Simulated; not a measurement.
Species: Rn II. Configuration: [Hg] 6p5.

Calculated with a radial shooting solver on a logarithmic mesh with Libxc functionals: Dirac Kohn-Sham, LDA (Slater exchange, Perdew-Wang correlation), spin-unpolarised, spherical densities, point nucleus; open shells fill j = l - 1/2 first.

Energy parts (hartree):
part                       energy
total                 -23608.6208
kinetic                28017.7355
electron-nucleus      -60180.8315
Hartree                 8966.1628
exchange-correlation    -411.6877

Orbitals (lengths in bohr, moments of r in powers of bohr):
orbital  occ.  eigenvalue (hartree)       <r^4>  small-component weight
1s1/2       2             -3615.748   2.784e-07                1.09e-01
2s1/2       2             -658.0822  0.00003907                2.54e-02
2p1/2       2             -633.1978  0.00002277                2.55e-02
2p3/2       4             -532.1796  0.00003894                2.21e-02
3s1/2       2             -161.6005    0.001401                8.60e-03
3p1/2       2             -150.3195    0.001203                8.55e-03
3p3/2       4             -127.4750    0.001782                7.56e-03
3d3/2       4             -109.1583    0.001150                7.45e-03
3d5/2       6             -104.3739    0.001291                7.19e-03
4s1/2       2             -38.74097     0.02973                3.03e-03
4p1/2       2             -33.77612     0.03088                2.94e-03
4p3/2       4             -28.02423     0.04470                2.55e-03
4d3/2       4             -19.98997     0.04941                2.34e-03
4d5/2       6             -18.91869     0.05496                2.25e-03
4f5/2       6              -8.41902     0.07017                1.90e-03
4f7/2       8              -8.16011     0.07413                1.86e-03
5s1/2       2              -7.72020      0.6223                8.89e-04
5p1/2       2              -5.91683      0.7948                7.99e-04
5p3/2       4              -4.70482       1.188                6.73e-04
5d3/2       4              -2.12577       2.602                4.84e-04
5d5/2       6              -1.96221       2.981                4.56e-04
6s1/2       2              -1.12895       21.30                1.75e-04
6p1/2       2              -0.69614       42.34                1.26e-04
6p3/2       3              -0.54904       70.68                9.67e-05

The highest occupied level is 6p3/2 at -14.940 eV. The density falls to 0.001 e/bohr^3 at r = 4.26 bohr.

Time and hardware: the calculation behind this needed 0.25 s of wall time on one thread (processor not recorded).
